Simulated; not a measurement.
Two isomers of CH5ClO2Si: A = `O[SiH](O)CCl`, B = `OC(Cl)O[SiH3]`.

Program: an electronic-structure code. Geometries: PBE0-D4/def2-TZVP. ΔE: electronic, gas phase. CCSD(T)/CBS is the MP2 limit (def2-TZVPP, def2-QZVPP) plus CCSD(T) − MP2 in def2-TZVPP, frozen cores. Functionals use def2-TZVPP. B3LYP here is the variant with VWN-RPA as its local correlation; programs differ in this. Each species was taken in one conformer, which may not be the lowest.

(1) Which isomer does CCSD(T)/CBS put lower? Give the gap. (Best estimate.)

(2) Give E(B) − E(A) in kJ/mol with ωB97M-V, HF/def2-TZVPP, CCSD/def2-TZVPP, r2SCAN-D4, CCSD(T)/def2-TZVPP, B3LYP, PBE0-D4. (Estimate.)

Largest T1 diagnostic: 0.012.

Results:

(1) Computed: A, by 238.6 kJ/mol.

(2) The program gave: ωB97M-V 229.5, HF/def2-TZVPP 225.7, CCSD/def2-TZVPP 231.9, r2SCAN-D4 226.0, CCSD(T)/def2-TZVPP 229.5, B3LYP 222.4, PBE0-D4 222.8. None reverses the order clearly.

From PBE to PBE0 (25 % exact exchange), in def2-TZVPP and without D4, E(B) − E(A) moves by +8.7 kJ/mol. In def2-TZVPP, CCSD(T) changes the Hartree–Fock value by +3.8 kJ/mol (the triples alone add −2.4 kJ/mol) and MP2 changes it by +14.9 kJ/mol.

Wall times of runs on species here (10 atoms): PBE0-D4/def2-TZVPP single point (2 runs), 2.5 to 3 s each; PBE0-D4/def2-TZVP vibrational analysis, 2.3 min. They ran on 4 threads of AMD EPYC 7R13 or Arm Neoverse V1. The hosts were shared with other jobs. The program was a development build.
